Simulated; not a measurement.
Computed with an electronic-structure code on PBE0-D4/def2-TZVP structures; ΔE is electronic, products minus reactants. CBS: MP2 limit from def2 TZ/QZ plus the TZ coupled-cluster correction, frozen cores. Functionals use def2-TZVPP. B3LYP here is the variant with VWN-RPA as its local correlation; programs differ in this. For Se outer-core shells are correlated without core-valence functions, which leaves a few kJ/mol of doubt a bond. Scalar relativity is left out up to krypton. Each species was taken in one conformer, which may not be the lowest.

Consider the redistribution: `C[SiH2]P` + `N=C(O)[SiH2][SeH]` → `C[SiH](O)P` + `N=C[SiH2][SeH]`.

```json
{"level": "r2SCAN-D4", "ΔE (kJ/mol)": "-98.9", "difference from CCSD(T)/CBS": "15.1"}
{"level": "PBE0-D4", "ΔE (kJ/mol)": "-96.0", "difference from CCSD(T)/CBS": "18.0"}
{"level": "B3LYP-D4", "ΔE (kJ/mol)": "-103.3", "difference from CCSD(T)/CBS": "10.7"}
{"level": "ωB97X-V", "ΔE (kJ/mol)": "-101.7", "difference from CCSD(T)/CBS": "12.3"}
{"level": "ωB97M-V", "ΔE (kJ/mol)": "-106.5", "difference from CCSD(T)/CBS": "7.5"}
{"level": "PBE", "ΔE (kJ/mol)": "-89.5", "difference from CCSD(T)/CBS": "24.5"}
{"level": "PBE0", "ΔE (kJ/mol)": "-96.1", "difference from CCSD(T)/CBS": "17.9"}
{"level": "B3LYP", "ΔE (kJ/mol)": "-103.5", "difference from CCSD(T)/CBS": "10.5"}
{"level": "HF/def2-TZVPP", "ΔE (kJ/mol)": "-115.2", "difference from CCSD(T)/CBS": "-1.2"}
{"level": "SCS-MP2/def2-TZVPP", "ΔE (kJ/mol)": "-113.0", "difference from CCSD(T)/CBS": "1.0"}
{"level": "HF/def2-QZVPP", "ΔE (kJ/mol)": "-116.7", "difference from CCSD(T)/CBS": "-2.7"}
{"level": "MP2/def2-QZVPP", "ΔE (kJ/mol)": "-115.4", "difference from CCSD(T)/CBS": "-1.4"}
{"level": "SCS-MP2/def2-QZVPP", "ΔE (kJ/mol)": "-116.4", "difference from CCSD(T)/CBS": "-2.4"}
{"level": "HF/CBS(def2)", "ΔE (kJ/mol)": "-116.9", "difference from CCSD(T)/CBS": "-2.9"}
{"level": "MP2/CBS(def2)", "ΔE (kJ/mol)": "-116.9", "difference from CCSD(T)/CBS": "-2.9"}
{"level": "CCSD/CBS(def2)", "ΔE (kJ/mol)": "-116.9", "difference from CCSD(T)/CBS": "-2.9"}
{"level": "CCSD(T)/CBS", "ΔE (kJ/mol)": "-114.0", "difference from CCSD(T)/CBS": "0"}
```

Largest T1 diagnostic among the species: 0.012.

From PBE to PBE0 (25 % exact exchange), in def2-TZVPP and without D4, ΔE moves by −6.7 kJ/mol. In def2-TZVPP, CCSD(T) changes the Hartree–Fock value by +6.0 kJ/mol (the triples alone add +2.9 kJ/mol) and MP2 changes it by +3.1 kJ/mol.

CCSD(T)/CBS has its own doubt, a few kJ/mol and more with outer-core shells, so smaller differences from it don't rank the levels.

Wall times of runs on species here (9 to 11 atoms): PBE0-D4/def2-TZVPP single point (4 runs), 2.6 to 4.3 s each on 2 to 4 threads; r2SCAN-D4/def2-TZVPP single point (4 runs), 4.2 to 6.5 s each on 2 to 4 threads; B97M-V/def2-TZVPP single point, 13 s on 2 threads; wB97M-V/def2-TZVPP single point (4 runs), 11 to 16 s each on 2 to 4 threads; PBE0-D4/def2-TZVP relaxation (4 runs), 21 to 83 s each on 2 to 4 threads; PBE0-D4/def2-TZVP vibrational analysis, 1.9 min on 2 threads. The processor was Arm Neoverse V1. The hosts were shared, so the times are rough. The program was a development build.
